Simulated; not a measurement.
Reactions of C2H5BrSn, SMILES `C[CH2][Sn][Br]`.

Program: an electronic-structure code. Geometries: PBE0-D4/def2-TZVP. ΔE: electronic, gas phase. CCSD(T)/CBS is the MP2 limit (def2-TZVPP, def2-QZVPP) plus CCSD(T) − MP2 in def2-TZVPP, frozen cores. This one scheme is used for every species. DFT in def2-TZVPP. Elements past krypton have def2 core potentials. For Br, In, Se, Sn outer-core shells are correlated without core-valence functions, which leaves a few kJ/mol of doubt a bond. Scalar relativity is left out up to krypton. Each species was taken in one conformer, which may not be the lowest. Close contacts that the SMILES don't draw, and that count in the energies: H···B 1.47 Å in `CC1BB1`; H···B 1.41 Å in `BrC1BB1`.

| reaction | CCSD(T)/CBS(def2) (eV) |
| --- | --- |
| `C[CH2][Sn][Br]` + `CC(N)F` → `[F][Sn][Br]` + `CCC(C)N` | -1.44 |
| `C[CH2][Sn][Br]` + `CC1BB1` → `C[CH2][Sn][CH3]` + `BrC1BB1` | 1.82 |
| `C[CH2][Sn][Br]` + `Clc1ccsc1` → `C[CH2][Sn][Cl]` + `Brc1ccsc1` | 0.10 |
| `C[CH2][Sn][Br]` + `CCCN` → `CCCNC` + `[CH3][Sn][Br]` | ? |
| `C[CH2][Sn][Br]` + `C[CH2][In]([F])[Cl]` → `[Cl][Sn][Br]` + `C[CH2][In]([F])[CH2]C` | -0.26 |
| `C[CH2][Sn][Br]` + `N[Si]N` → `[NH2][Sn][Br]` + `CC[Si]N` | ? |
| `C[CH2][Sn][Br]` + `[OH][SnH2][SeH]` → `C[O][SnH2][SeH]` + `[CH3][Sn][Br]` | 0.48 |
| `C[CH2][Sn][Br]` + CH₄ → `C[CH2][Sn][CH3]` + HBr | 1.98 |
| `C[CH2][Sn][Br]` + `OC1=C(F)C1` → `C[CH2][Sn][OH]` + `FC1=C(Br)C1` | ? |

**Question.** Fill in the missing values. (Estimate.)

**Answer.** The program gave: `C[CH2][Sn][Br]` + `CCCN` → `CCCNC` + `[CH3][Sn][Br]`: +0.20 eV; `C[CH2][Sn][Br]` + `N[Si]N` → `[NH2][Sn][Br]` + `CC[Si]N`: +0.25 eV; `C[CH2][Sn][Br]` + `OC1=C(F)C1` → `C[CH2][Sn][OH]` + `FC1=C(Br)C1`: +0.68 eV.

Largest T1 diagnostic: 0.016, for `C[CH2][Sn][OH]`.

Wall-clock times of runs on species here (2 to 16 atoms): PBE0-D4/def2-TZVPP single point (26 runs), 0.25 to 8.5 s each on 2 to 4 threads, plus one NVIDIA H100 GPU for one of the runs; PBE0-D4/def2-TZVP vibrational analysis (25 runs), 1.7 s to 7.6 min each on 2 to 4 threads, plus one NVIDIA H100 GPU for 2 of the runs. They ran on various AMD EPYC, Arm Neoverse and Intel Xeon processors (where recorded). Some hosts and some GPUs were shared with other jobs. The program was a development build.
